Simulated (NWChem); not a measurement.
|  | SMILES | formula | geometry optimised at |
|---|---|---|---|
| A | CC(F)(Cl)Cl | C2H3Cl2F | PBE0/def2-SVP |
| B | ClBr | BrCl | PBE0/def2-SVP |
| C | [Si]=S | SiS, singlet | PBE0/def2-SVP |
| D | FC(F)(F)C(F)(F)F | C2F6 | PBE0/def2-SVP |

Problem. Rank by dipole moment, lowest first, as NWChem gives it at TPSS/def2-TZVPD. Flexible species stand in one conformer each, which need not be the lowest.

Solution. D (0.00 D), B (0.45 D), C (1.56 D), A (1.97 D)
